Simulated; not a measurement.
Ba2+, 54 electrons, occupied as [Xe] (the NIST ground configuration).

All-electron calculation, Dirac Kohn-Sham, PBE, spin-unpolarised, spherical densities, point nucleus. Program: a radial shooting solver on a logarithmic mesh with Libxc functionals.

Energy parts (hartree):
| part | energy |
|---|---|
| total | -8138.7630 |
| kinetic | 8688.8321 |
| electron-nucleus | -19769.2605 |
| Hartree | 3139.5894 |
| exchange-correlation | -197.9240 |

Orbitals (lengths in bohr, moments of r in powers of bohr; r(90%) holds 90 % of the orbital's charge):
orbital  occ.  eigenvalue (hartree)  r(90%)
1s1/2       2             -1368.634  0.0461
2s1/2       2             -216.6286   0.170
2p1/2       2             -204.0746   0.151
2p3/2       4             -190.0458   0.159
3s1/2       2             -46.09109   0.429
3p1/2       2             -40.82466   0.423
3p3/2       4             -38.11293   0.440
3d3/2       4             -28.87841   0.415
3d5/2       6             -28.30040   0.420
4s1/2       2              -9.41189   0.969
4p1/2       2              -7.49770    1.01
4p3/2       4              -6.93245    1.05
4d3/2       4              -3.80715    1.20
4d5/2       6              -3.71105    1.21
5s1/2       2              -1.68805    2.35
5p1/2       2              -1.18926    2.68
5p3/2       4              -1.11142    2.80

The highest occupied level is 5p3/2 at -30.243 eV. Summed over all electrons, <r^2> = 43.99 bohr^2, which gives a Langevin (diamagnetic) susceptibility term of -34.8 x 10^-6 cm^3/mol. The density falls to 0.001 e/bohr^3 at r = 3.74 bohr. For comparison, the ionisation energy in NIST's Atomic Spectra Database is 35.844 eV (measured). In exact Kohn-Sham theory the highest level is minus the ionisation energy, but local and semilocal functionals leave it too shallow, through self-interaction and a potential that decays too fast; potentials with the right tail come closer.

The calculation behind this took 0.15 s of wall time on one thread (processor not recorded).
